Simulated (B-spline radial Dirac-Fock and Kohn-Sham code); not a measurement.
**Dispersion corrections for Ta to Ac**

Method: the dispersion relation over Dirac-Hartree-Slater subshell photoionisation cross sections, with the Kissel-Pratt high-energy constant (isolated atom, no bound-bound lines or fine structure). Computed with a radial B-spline solver. Values in electrons; * marks an element with an edge within 2 % of one of the energies, where the values are sensitive to the edge position.

```
 Z  element  f′ at 1000 eV  f″ at 1000 eV  f′ at 2984.4 eV  f″ at 2984.4 eV  f′ at 17479.3 eV  f″ at 17479.3 eV
73       Ta        -26.973         15.009           -8.739           23.716            -0.639             6.577
74        W        -26.797         16.012           -9.800           24.933            -0.782             6.927
75      Re*        -26.700         17.055          -11.226           26.115            -0.951             7.286
76       Os        -26.702         18.152          -12.384           26.243            -1.150             7.658
77       Ir        -26.942         19.090          -13.714           27.563            -1.383             8.043
78      Pt*        -27.144         20.367          -15.180           27.375            -1.648             8.444
79       Au        -27.431         21.629          -16.078           28.827            -1.964             8.854
80       Hg        -27.818         22.870          -17.973           30.319            -2.340             9.278
81      Tl*        -28.336         24.083          -21.983           31.827            -2.793             9.713
82       Pb        -28.930         25.323          -22.078           28.820            -3.344            10.155
83       Bi        -29.628         26.598          -23.301           30.271            -4.050            10.608
84      Po*        -30.713         28.065          -26.068           31.912            -5.056            11.088
85      At*        -30.965         29.129          -30.688           33.777            -7.799            10.006
86      Rn*        -31.580         30.887          -38.053           24.770            -7.952            10.454
87      Fr*        -32.555         32.450          -48.249           10.124            -7.094             7.834
88       Ra        -33.505         33.659          -33.270           10.666            -6.633             8.186
89       Ac        -34.480         34.441          -28.745           11.151            -6.697             8.557
```
